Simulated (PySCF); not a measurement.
## SMILES CC=C=C(C)SC, C$_{6}$H$_{10}$S

Geometry (Å), atoms numbered from 1 in this order:
```xyz
17

C     2.7834    0.7984    0.5272
C     1.7758    0.1768   -0.3946
C     0.6286   -0.3428   -0.0240
C    -0.5161   -0.8565    0.3663
C    -0.7002   -2.2970    0.7559
S    -2.0176    0.0850    0.4822
C    -1.4612    1.7195   -0.0177
H     3.7581    0.2898    0.4452
H     2.4535    0.7507    1.5741
H     2.9542    1.8556    0.2639
H     2.0357    0.1588   -1.4637
H     0.2469   -2.8449    0.6684
H    -1.4494   -2.7809    0.1089
H    -1.0596   -2.3743    1.7945
H    -1.0643    1.7052   -1.0428
H    -0.6885    2.0995    0.6664
H    -2.3417    2.3748    0.0249
```

Theory: PySCF 2.14.0, quadratic response CAM-B3LYP/aug-cc-pVDZ first hyperpolarisability, Taylor convention, gas phase. Geometry: PBE0-D3(BJ)/def2-SVP.

Give the tensor of the second harmonic β(−2ω;ω,ω) at 1064 nm in the axes of these coordinates.

In au, Taylor convention; rows are the first index (the induced dipole):
```
      xx     yy     zz     xy     xz     yz
x  -82.8   -2.3  +43.4  +65.1  +43.6   +5.8
y  +59.1  +14.2  +15.6   -2.0   +7.0  +12.5
z  +43.1  +11.8  -66.1   +6.0  +43.7  +15.3
```
Norm of βᵢ = ⅓ Σⱼ (βᵢⱼⱼ + βⱼᵢⱼ + βⱼⱼᵢ): 102.0 au, hyper-Rayleigh value 64.9 au.

Timing: the PySCF run behind this (17 atoms in its input) took 44 s of wall time on one thread of Arm Neoverse V2, with a peak memory of 1.1 GiB. The host was shared with other jobs, which can slow a run.
